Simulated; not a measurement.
Reactions of CH6GeTe (`[GeH3][CH2][TeH]`).

Gas-phase electronic energies from the program, PBE0-D4/def2-TZVP geometries. CCSD(T)/CBS adds triple-zeta CCSD(T) − MP2 to the extrapolated MP2 energy (def2 sets, frozen cores). This one scheme is used for every species. DFT in def2-TZVPP. Elements past krypton have def2 core potentials. For As, Ge, Se, Te outer-core shells are correlated without core-valence functions, which leaves a few kJ/mol of doubt a bond. Scalar relativity is left out up to krypton. Each species was taken in one conformer, which may not be the lowest.

```
                                                       reaction  r2SCAN-D4 (eV)  B2PLYP (eV)  MP2/CBS(def2) (eV)  PBE-D4 (eV)  CCSD(T)/CBS(def2) (eV)
      `[GeH3][CH2][TeH]` + `C#CC` → `C#CC[TeH]` + `[CH3][GeH3]`           -0.01        -0.01                0.04        -0.02                    0.04
`[GeH3][CH2][TeH]` + `FC=[Se]` → `[Se]=C[TeH]` + `F[CH2][GeH3]`            0.22         0.22                0.29         0.20                    0.29
      `[GeH3][CH2][TeH]` + `NCF` → `NC(F)[TeH]` + `[CH3][GeH3]`            0.10         0.19                0.27         0.09                    0.24
                    `[GeH3][CH2][TeH]` + H₂S → `SC[TeH]` + GeH₄            0.39         0.41                0.47         0.34                    0.46
 `[GeH3][CH2][TeH]` + `N[AsH2]` → `N[AsH][TeH]` + `[CH3][GeH3]`           -1.21        -1.14               -1.08        -1.22                   -1.05
        `[GeH3][CH2][TeH]` + `CCC` → `CCC[TeH]` + `[CH3][GeH3]`           -0.05        -0.04               -0.02        -0.04                   -0.02
    `[GeH3][CH2][TeH]` + `CBC=O` → `O=CB[TeH]` + `C[CH2][GeH3]`           -0.65        -0.60               -0.59        -0.67                   -0.60
               `[GeH3][CH2][TeH]` + H₂O → `O[CH2][GeH3]` + H₂Te            0.69         0.70                1.01         0.70                    0.87
        `[GeH3][CH2][TeH]` + `CNC` → `CNC[TeH]` + `[CH3][GeH3]`           -0.08        -0.06               -0.02        -0.08                   -0.03
```

Largest T1 diagnostic: 0.017, for `O=CB[TeH]`.

Wall times of runs on species here (3 to 12 atoms): PBE-D4/def2-TZVPP single point (24 runs), 0.2 to 5.5 s each; PBE0-D4/def2-TZVPP single point (24 runs), 0.2 to 7 s each; r2SCAN-D4/def2-TZVPP single point (24 runs), 0.45 to 10 s each; PBE0-D4/def2-TZVP relaxation (24 runs), 0.6 s to 5.3 min each; CCSD(T)/def2-TZVPP single point (24 runs), 0.3 s to 4.1 min each; PBE0-D4/def2-TZVP vibrational analysis (22 runs), 0.8 s to 5.1 min each. They ran on 2 to 4 threads of various AMD EPYC, Arm Neoverse and Intel Xeon processors (where recorded). Some hosts were shared with other jobs. The program was a development build.
